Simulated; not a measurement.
Consider the redistribution: `CSBO` + `[SiH3]/N=C/Cl` → `CSBCl` + `O/C=N/[SiH3]`.

Calculated with an electronic-structure code (gas phase, PBE0-D4/def2-TZVP geometries, no zero-point term in ΔE). CBS: MP2 limit from def2 TZ/QZ plus the TZ coupled-cluster correction, frozen cores. Double bonds are as drawn, so ΔE can hold a change between cis and trans. Functionals use def2-TZVPP. B3LYP here is the variant with VWN-RPA as its local correlation; programs differ in this. One conformer a species, not always the lowest.

Q: Is it downhill or uphill in electronic energy at CCSD(T)/CBS, and by how much? (Estimate.)

A: the program gave: Downhill: ΔE = -7.5 kJ/mol.

Q: What do these levels give: PBE0-D4, r2SCANh-D4, r2SCAN0-D4, CAM-B3LYP-D4, PBE-QIDH, r2SCAN, B3LYP, CAM-B3LYP, CCSD/def2-SVP, MP2/def2-TZVPP, HF/def2-QZVPP, MP2/def2-QZVPP? (An estimate is asked.)

A: Computed: PBE0-D4 -13.7, r2SCANh-D4 -12.8, r2SCAN0-D4 -14.0, CAM-B3LYP-D4 -7.9, PBE-QIDH -14.6, r2SCAN -12.0, B3LYP -5.6, CAM-B3LYP -7.7, CCSD/def2-SVP -17.9, MP2/def2-TZVPP -9.6, HF/def2-QZVPP -11.6, MP2/def2-QZVPP -8.4 kJ/mol.

Q: What do rigid-rotor, harmonic-oscillator terms from PBE0-D4/def2-TZVP frequencies (298.15 K, 1 bar) make of the CCSD(T)/CBS value? (Best estimate.)

A: the program gave: ΔZPE = +2.9 kJ/mol, ΔH = -5.2 kJ/mol, ΔS = -6 J/(mol·K), ΔG = -3.5 kJ/mol. Modes under 50 cm⁻¹ make the entropy rough.

Largest T1 diagnostic among the species: 0.014.

From BLYP to BHLYP (50 % exact exchange), in def2-TZVPP and without D4, ΔE moves by −6.7 kJ/mol. Leaving LDA and LC-ωPBE aside and taking each functional with its dispersion term where it has one, the values, not all of them listed here, spread over 11.8 kJ/mol, from PBE-QIDH to BLYP-D4. LDA lies −4.3 kJ/mol from PBE without D4.

Wall-clock times of runs on species here (8 to 9 atoms): BLYP-D4/def2-TZVPP single point (4 runs), 1.8 to 2.5 s each; CAM-B3LYP-D4/def2-TZVPP single point (4 runs), 2.7 to 4.3 s each; r2SCANh-D4/def2-TZVPP single point (4 runs), 4.2 to 6.5 s each; PBE0-D4/def2-TZVP vibrational analysis (4 runs), 90 s to 2.1 min each. They ran on 2 threads of Arm Neoverse V1 or Arm Neoverse V2 (where recorded). Some hosts were shared with other jobs. The program was a development build.
